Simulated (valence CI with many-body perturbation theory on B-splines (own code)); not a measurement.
**E1 line list for Ra⁷⁵⁺**

Method: relativistic CI+MBPT: three valence electrons over a frozen Dirac-Fock core [Ne], a basis of 11 s, 11 p, 10 d, 8 f, 5 g, 2 h functions for each j, with the one-electron correlation potential Σ1 (screened to all orders), the two-electron term Σ2, the three-electron term Σ3, Breit, model QED; selected single and double excitations, second order for the rest, scaled by the run's own slope (own B-spline code, finite nucleus).

The last digits are not significant, and no measured levels were compared; by estimate large intervals hold to a few tenths of a per cent, small ones and those within an open d or f shell to about a per cent.

Lines 101 to 150 of 579 in falling wavelength, among levels below 372.19 Ry, chosen from the strongest by gf and those to the six lowest levels. Wavelengths and rates use the calculated energies. Electric multipoles are in the length gauge with retardation, E1 and E2 with the static RPA response of the core. Weak lines are less certain than strong ones. Lines between different terms over intervals too small for the method are left out, as are lines whose strength nearly cancels. The highest levels of a list are the least certain.

Levels are named by their leading jj configuration (3d3/2^4 stands for four electrons in 3d with j = 3/2), which in mixed levels can hold well under half, so a name can repeat and another be missing. Letters in brackets count levels of one name in rising energy.

```csv
λ vac (Å),Upper,Lower,A (s⁻¹),S (a.u.)
27.53,(3s 3d5/2^2) J=9/2,(3s 3p3/2 3d5/2) J=7/2 [a],6.69e+11,6.89e-02
27.46,(3p1/2 3d3/2 3d5/2) J=5/2 [a],(3p1/2 3p3/2 3d3/2) J=3/2 [a],3.15e+11,1.93e-02
27.45,(3d3/2^2 3d5/2) J=5/2 [a],(3p3/2 3d3/2^2) J=3/2 [a],3.60e+11,2.21e-02
27.45,(3s 3d5/2^2) J=3/2,(3s 3p3/2 3d5/2) J=1/2,3.54e+11,1.44e-02
27.41,(3d3/2^2 3d5/2) J=9/2,(3p3/2 3d3/2^2) J=7/2,6.32e+11,6.42e-02
27.41,(3p3/2 3d5/2^2) J=7/2 [a],(3p3/2^2 3d5/2) J=9/2,1.60e+11,1.30e-02
27.40,(3p3/2 3d5/2^2) J=7/2 [a],(3p3/2^2 3d5/2) J=7/2,1.95e+11,1.59e-02
27.33,(3s 3p1/2 3d5/2) J=5/2 [b],(3s 3p1/2 3p3/2) J=3/2 [b],3.82e+11,2.31e-02
27.32,(3s 3p3/2 3d5/2) J=1/2,(3s 3p3/2^2) J=1/2,7.60e+11,1.53e-02
27.32,(3s 3d5/2^2) J=7/2,(3s 3p3/2 3d5/2) J=7/2 [b],3.43e+11,2.76e-02
27.30,(3d5/2^3) J=5/2,(3p3/2 3d5/2^2) J=7/2 [b],3.06e+11,1.84e-02
27.28,(3p3/2 3d3/2 3d5/2) J=5/2 [d],(3p3/2^2 3d3/2) J=3/2 [b],6.82e+11,4.10e-02
27.27,(3d3/2^2 3d5/2) J=7/2,(3p3/2 3d3/2^2) J=7/2,1.56e+11,1.25e-02
27.27,(3d3/2 3d5/2^2) J=7/2 [b],(3p3/2 3d3/2 3d5/2) J=5/2 [c],1.78e+11,1.42e-02
27.22,(3d3/2^2 3d5/2) J=7/2,(3p3/2 3d3/2^2) J=5/2,4.98e+11,3.96e-02
27.20,(3p1/2 3d3/2 3d5/2) J=9/2,(3p1/2 3p3/2 3d3/2) J=7/2,5.06e+11,5.02e-02
27.18,(3p1/2 3d3/2 3d5/2) J=3/2 [a],(3p1/2 3p3/2 3d3/2) J=1/2 [a],2.06e+11,8.15e-03
27.18,(3p3/2 3d5/2^2) J=9/2,(3p3/2^2 3d5/2) J=9/2,6.68e+11,6.61e-02
27.17,(3p3/2 3d5/2^2) J=9/2,(3p3/2^2 3d5/2) J=7/2,4.28e+11,4.24e-02
27.16,(3s 3p3/2 3d5/2) J=5/2 [a],(3s 3p3/2^2) J=5/2,5.00e+11,2.97e-02
27.15,(3d5/2^3) J=9/2,(3p3/2 3d5/2^2) J=9/2,7.81e+11,7.71e-02
27.15,(3d3/2 3d5/2^2) J=5/2 [b],(3p3/2 3d3/2 3d5/2) J=5/2 [c],2.60e+11,1.54e-02
27.14,(3p1/2 3p3/2 3d5/2) J=5/2 [a],(3p1/2 3p3/2^2) J=5/2,3.18e+11,1.88e-02
27.12,(3p1/2 3p3/2 3d5/2) J=1/2,(3s 3p3/2 3d3/2) J=1/2 [a],4.75e+11,9.36e-03
27.10,(3p3/2 3d3/2 3d5/2) J=7/2 [c],(3p3/2^2 3d3/2) J=5/2,9.72e+11,7.64e-02
27.10,(3d3/2^2 3d5/2) J=5/2 [b],(3p3/2 3d3/2^2) J=3/2 [b],6.35e+11,3.74e-02
27.09,(3d3/2^2 3d5/2) J=1/2,(3p3/2 3d3/2^2) J=1/2,5.18e+11,1.02e-02
27.09,(3s 3d3/2 3d5/2) J=3/2 [b],(3s 3p3/2 3d3/2) J=3/2 [b],3.37e+11,1.32e-02
27.06,(3d3/2 3d5/2^2) J=3/2 [b],(3p3/2 3d3/2 3d5/2) J=1/2 [b],4.07e+11,1.59e-02
27.06,(3s 3p1/2 3d5/2) J=3/2,(3s 3p1/2 3p3/2) J=3/2 [b],1.34e+11,5.26e-03
27.06,(3p1/2 3d3/2 3d5/2) J=7/2 [a],(3p1/2 3p3/2 3d3/2) J=5/2 [a],3.87e+11,3.02e-02
27.06,(3p3/2^2 3d5/2) J=3/2,(3p3/2^3) J=3/2,9.36e+11,3.66e-02
27.05,(3d5/2^3) J=3/2,(3p3/2 3d5/2^2) J=1/2,4.93e+11,1.93e-02
27.04,(3s 3d3/2 3d5/2) J=7/2 [a],(3s 3p3/2 3d3/2) J=5/2 [a],6.40e+11,5.00e-02
27.03,(3d3/2 3d5/2^2) J=5/2 [b],(3p3/2 3d3/2 3d5/2) J=7/2 [c],2.36e+11,1.38e-02
27.01,(3p1/2^2 3d5/2) J=5/2,(3p1/2^2 3p3/2) J=3/2,3.01e+11,1.76e-02
27.00,(3p3/2 3d5/2^2) J=1/2,(3p3/2^2 3d5/2) J=1/2,1.26e+12,2.44e-02
26.99,(3p3/2 3d5/2^2) J=5/2 [b],(3p3/2^2 3d5/2) J=5/2 [a],6.44e+11,3.75e-02
26.99,(3p3/2 3d5/2^2) J=3/2 [a],(3p3/2^2 3d5/2) J=5/2 [a],6.88e+11,2.67e-02
26.98,(3p3/2 3d3/2 3d5/2) J=5/2 [c],(3p3/2^2 3d3/2) J=5/2,4.99e+11,2.90e-02
26.96,(3p1/2 3d3/2 3d5/2) J=5/2 [b],(3p1/2 3p3/2 3d3/2) J=3/2 [b],3.19e+11,1.85e-02
26.96,(3p1/2 3d3/2 3d5/2) J=3/2 [a],(3p1/2 3p3/2 3d3/2) J=3/2 [a],3.73e+11,1.44e-02
26.94,(3p1/2 3d3/2 3d5/2) J=1/2,(3p1/2 3p3/2 3d3/2) J=1/2 [a],5.57e+11,1.08e-02
26.94,(3d3/2^2 3d5/2) J=3/2,(3p3/2 3d3/2^2) J=3/2 [a],3.65e+11,1.41e-02
26.94,(3p3/2 3d3/2 3d5/2) J=1/2 [b],(3p3/2^2 3d3/2) J=3/2 [b],7.91e+11,1.53e-02
26.94,(3s 3d5/2^2) J=1/2,(3s 3p3/2 3d5/2) J=3/2 [b],8.87e+11,1.71e-02
26.89,(3p3/2 3d5/2^2) J=3/2 [b],(3p3/2^2 3d5/2) J=5/2 [b],5.81e+11,2.23e-02
26.85,(3s 3p3/2 3d5/2) J=5/2 [b],(3s 3p3/2^2) J=3/2,1.12e+12,6.43e-02
26.84,(3p3/2 3d3/2 3d5/2) J=9/2 [b],(3p3/2^2 3d3/2) J=7/2,1.15e+12,1.10e-01
26.83,(3p1/2 3d3/2 3d5/2) J=5/2 [a],(3p1/2 3p3/2 3d3/2) J=5/2 [a],2.41e+11,1.38e-02
```

The calculation behind this took 1.7 min on one thread of Arm Neoverse N1. The host was shared with other jobs.
